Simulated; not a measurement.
All-electron atom: Zr IV in [Kr] 4d1. Method: scalar-relativistic Kohn-Sham, PBE, spin-polarised, spherical densities, point nucleus; open shells are filled with parallel spins first (spin-orbit coupling, left out, can overturn this in heavy ions); computed with a radial shooting solver on a logarithmic mesh with Libxc functionals.

Local quantities along the radius. ELF = 1/(1 + alpha^2) is the electron localisation function; alpha = (tau - tau_W)/tau_unif compares the Pauli kinetic energy density with that of the uniform gas (summed over spins). tau is taken from the large components.

```
   r/bohr * ELF (the largest magnitude, 1, reaches the edge; | marks zero)
  0.00282 |                                                      *
  0.00323 |                                                      *
 0.003701 |                                                      *
  0.00424 |                                                      *
 0.004858 |                                                      *
 0.005566 |                                                      *
 0.006377 |                                                      *
 0.007306 |                                                      *
 0.008303 |                                                      *
 0.009513 |                                                      *
   0.0109 |                                                      *
  0.01249 |                                                      *
  0.01431 |                                                      *
  0.01639 |                                                      *
  0.01878 |                                                     *
  0.02151 |                                                    *
  0.02465 |                                                   *
  0.02801 |                                                *
  0.03209 |                                           *
  0.03677 |                                   *
  0.04212 |                          *
  0.04826 |                   *
  0.05529 |                *
  0.06335 |                 *
  0.07258 |                      *
  0.08315 |                              *
   0.0945 |                                    *
   0.1083 |                                         *
    0.124 |                                          *
   0.1421 |                                       *
   0.1628 |                                *
   0.1865 |                      *
   0.2137 |               *
   0.2448 |               *
   0.2805 |                       *
   0.3188 |                                *
   0.3653 |                                       *
   0.4185 |                                          *
   0.4794 |                                         *
   0.5493 |                                   *
   0.6293 |                        *
    0.721 |            *
    0.826 |          *
   0.9464 |                   *
    1.076 |                                  *
    1.232 |                                          *
    1.412 |                                            *
    1.617 |                                         *
    1.853 |                                 *
    2.123 |                     *
    2.432 |         *
    2.787 |  *
    3.193 |*
    3.629 *
    4.157 *
    4.763 *
    5.457 *
    6.252 *
```

On this mesh the ELF has minima near r = 0.055, 0.21, 0.83 bohr, which separate the shells, and maxima near 0.12 (0.78), 0.42 (0.78), 1.4 (0.82).

The run behind this took 0.25 s (wall time) on one thread of Arm Neoverse N1. The host was shared, so the time is rough.
